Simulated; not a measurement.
BCl2(NCO) (BCNCl₂O), relaxed as a singlet with RKS r2SCAN-D4/def2-SVP, starting from the GFN2-xTB geometry. Force threshold 0.02 eV/Å.

Start:

Cartesian coordinates in Å:
```
B 0.095 -0.983 -0.185
Cl 1.665 -1.613 -0.493
Cl -1.296 -1.991 -0.233
N -0.056 0.374 0.102
C -0.153 1.543 0.306
O -0.255 2.669 0.505
```

| step | energy (eV) | largest force component (eV/Å) | SCF passes |
| --- | --- | --- | --- |
| 1 | -30282.9678 | 2.117 | 25 |
| 2 | -30283.0138 | 0.578 | 32 |
| 3 (rejected) | -30282.9931 | 0.782 | 37 |
| 4 | -30283.0305 | 0.908 | 32 |
| 5 | -30283.0436 | 0.021 | 32 |
| 6 | -30283.0437 | 0.012 | 31 |

Force components are those of the run's own axes.

End:

```xyz
6

B     0.093   -0.978   -0.190
Cl    1.689   -1.649   -0.494
Cl   -1.310   -2.035   -0.231
N    -0.060    0.388    0.081
C    -0.156    1.565    0.307
O    -0.256    2.708    0.527
```

By distances, no bond broke or formed. The bond that changes most is B1–Cl3, from 1.72 to 1.76 Å (atoms count from 1).

No frequencies were taken in this run, so the end may be a saddle point.

It took 12 s on 4 threads of Arm Neoverse V2 on a shared host.
